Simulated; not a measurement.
Pr4+, 55 electrons, occupied as [Xe] 4f1. Calculated with a radial shooting solver on a logarithmic mesh with Libxc functionals: Dirac Kohn-Sham, revPBE, spin-unpolarised, spherical densities, point nucleus; open shells are shared between the two j in proportion to 2j + 1.

Spin-orbit splittings of the eigenvalues, e(l+1/2) - e(l-1/2), with zeta = 2 splitting/(2l+1) and mean radii in bohr:

2p: occ. 6; splitting (eV) 482.1; zeta (eV) 321.4; <r> j=l-1/2 0.08606; <r> j=l+1/2 0.09237
3p: occ. 6; splitting (eV) 95.49; zeta (eV) 63.66; <r> j=l-1/2 0.2617; <r> j=l+1/2 0.2740
3d: occ. 10; splitting (eV) 20.56; zeta (eV) 8.226; <r> j=l-1/2 0.2453; <r> j=l+1/2 0.2491
4p: occ. 6; splitting (eV) 20.86; zeta (eV) 13.90; <r> j=l-1/2 0.6364; <r> j=l+1/2 0.6633
4d: occ. 10; splitting (eV) 3.717; zeta (eV) 1.487; <r> j=l-1/2 0.7111; <r> j=l+1/2 0.7205
4f: occ. 1; splitting (eV) 0.4515; zeta (eV) 0.1290; <r> j=l-1/2 0.9284; <r> j=l+1/2 0.9352
5p: occ. 6; splitting (eV) 3.486; zeta (eV) 2.324; <r> j=l-1/2 1.565; <r> j=l+1/2 1.629

Cost: the run behind this took 0.15 s on one thread (processor not recorded).
